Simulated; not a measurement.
Coulomb parameter of the 5f shell of the berkelium ion Bk3+ in the model configuration [Rn] 5f6.5 6d1.5, as a second difference U = [E(n + 1) + E(n - 1) - 2 E(n)] / (1)^2 with all orbitals relaxed. "Bare": the charge of the atom changes with n. "Screened": the 6d shell takes up the change at fixed total charge, which measures U(5f,5f) + U(6d,6d) - 2 U(5f,6d). Calculated with a radial shooting solver on a logarithmic mesh with Libxc functionals: scalar-relativistic Kohn-Sham, LDA (Slater exchange, Perdew-Wang correlation), spin-unpolarised, spherical densities, finite nucleus; Fermi nuclear charge, rms radius 5.82 fm (estimated from 0.836 A^(1/3) + 0.57 fm).

case,configuration,E - E(n) (eV)
start,[Rn] 5f6.5 6d1.5,0.000
bare +1,[Rn] 5f7.5 6d1.5,-31.232
bare -1,[Rn] 5f5.5 6d1.5,46.738
screened +1,[Rn] 5f7.5 6d0.5,-11.394
screened -1,[Rn] 5f5.5 6d2.5,14.401

U(bare) = 15.505 eV, U(screened by 6d) = 3.007 eV, against the Slater integral F0(5f,5f) = 22.321 eV with frozen orbitals.

Time and hardware: 5 timed runs behind this took 0.17 to 0.18 s of wall time each (median 0.17 s), on one thread of Arm Neoverse V2. The hosts were shared, so the times are rough.
